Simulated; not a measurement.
The polonium ion Po56+, 28 electrons, occupied as [Ar] 3d10 (the NIST ground configuration).

Calculated with a radial shooting solver on a logarithmic mesh with Libxc functionals: Dirac Kohn-Sham, LB94 model potential, spin-unpolarised, spherical densities, finite nucleus; Fermi nuclear charge, rms radius 5.5628 fm.

Energy parts (hartree):
part                   energy
kinetic            23475.6301
electron-nucleus  -46139.8226
Hartree             3248.1859
(The LB94 potential has no energy functional, so no total or exchange-correlation energy is given.)

Orbitals (lengths in bohr, moments of r in powers of bohr; r(max) is where P^2 peaks):
[
 {"orbital": "1s1/2", "occ.": "2", "eigenvalue (hartree)": "-3552.829", "r(max)": "0.009472", "<1/r>": "105.3"},
 {"orbital": "2s1/2", "occ.": "2", "eigenvalue (hartree)": "-739.2414", "r(max)": "0.05535", "<1/r>": "26.22"},
 {"orbital": "2p1/2", "occ.": "2", "eigenvalue (hartree)": "-716.7358", "r(max)": "0.04025", "<1/r>": "26.21"},
 {"orbital": "2p3/2", "occ.": "4", "eigenvalue (hartree)": "-625.2410", "r(max)": "0.04820", "<1/r>": "20.62"},
 {"orbital": "3s1/2", "occ.": "2", "eigenvalue (hartree)": "-264.1288", "r(max)": "0.1545", "<1/r>": "9.783"},
 {"orbital": "3p1/2", "occ.": "2", "eigenvalue (hartree)": "-254.0402", "r(max)": "0.1434", "<1/r>": "9.715"},
 {"orbital": "3p3/2", "occ.": "4", "eigenvalue (hartree)": "-232.6084", "r(max)": "0.1588", "<1/r>": "8.249"},
 {"orbital": "3d3/2", "occ.": "4", "eigenvalue (hartree)": "-216.3837", "r(max)": "0.1223", "<1/r>": "8.145"},
 {"orbital": "3d5/2", "occ.": "6", "eigenvalue (hartree)": "-211.7538", "r(max)": "0.1265", "<1/r>": "7.824"},
 {"orbital": "4s1/2", "occ.": "0", "eigenvalue (hartree)": "-133.5398", "r(max)": "0.3217", "<1/r>": "4.876"},
 {"orbital": "4p1/2", "occ.": "0", "eigenvalue (hartree)": "-129.2245", "r(max)": "0.3153", "<1/r>": "4.817"},
 {"orbital": "4p3/2", "occ.": "0", "eigenvalue (hartree)": "-121.4981", "r(max)": "0.3384", "<1/r>": "4.298"}
]

The highest occupied level is 3d5/2 at -5762.1 eV. The electron density at the nucleus is 3.191e+06 e/bohr^3. For comparison, the ionisation energy in NIST's Atomic Spectra Database is 5785 eV (theoretical). In exact Kohn-Sham theory the highest level is minus the ionisation energy; the functional's error, spin-orbit coupling or QED terms that a run lacks, the filling of open shells and the uncertainty of a tabulated value can all part the two. The density falls to 0.001 e/bohr^3 at r = 0.57 bohr.

Run time: the calculation behind this needed 0.06 s on one thread (processor not recorded).
